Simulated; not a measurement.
Consider the formal exchange of groups at a Ge–F bond: `[F][Ge]([F])([Cl])[Cl]` + `NC(F)OCS` → `[F][Ge]([SH])([Cl])[Cl]` + `NC(F)OCF`.

Gas-phase electronic energies from the program, PBE0-D4/def2-TZVP geometries. CCSD(T)/CBS is the MP2 limit (def2-TZVPP, def2-QZVPP) plus CCSD(T) − MP2 in def2-TZVPP, frozen cores. For Ge outer-core shells are correlated without core-valence functions, which leaves a few kJ/mol of doubt a bond. Scalar relativity is left out up to krypton. Each species was taken in one conformer, which may not be the lowest.

```json
{"level": "HF/def2-TZVPP", "ΔE (eV)": "0.05"}
{"level": "CCSD(T)/def2-TZVPP", "ΔE (eV)": "0.09"}
```

(1) What does CCSD(T)/CBS give? (Best estimate.)

Largest T1 diagnostic among the species: 0.012.

Results:

(1) The calculation gave: +0.09 eV. The listed levels differ from it by -0.04, 0.00 eV.

In def2-TZVPP, CCSD(T) changes the Hartree–Fock value by +0.04 eV (the triples alone add −0.00 eV) and MP2 changes it by +0.07 eV.

CCSD(T)/CBS has its own doubt, a few kJ/mol and more with outer-core shells, so smaller differences from it don't rank the levels.

Wall times of runs on species here (5 to 12 atoms): PBE0-D4/def2-TZVPP single point (4 runs), 2.3 to 6 s each; CCSD(T)/def2-TZVPP single point (4 runs), 26 s to 5.9 min each. They ran on 4 threads of various Arm Neoverse and Intel Xeon processors. The hosts were shared, so the times are rough. The program was a development build.
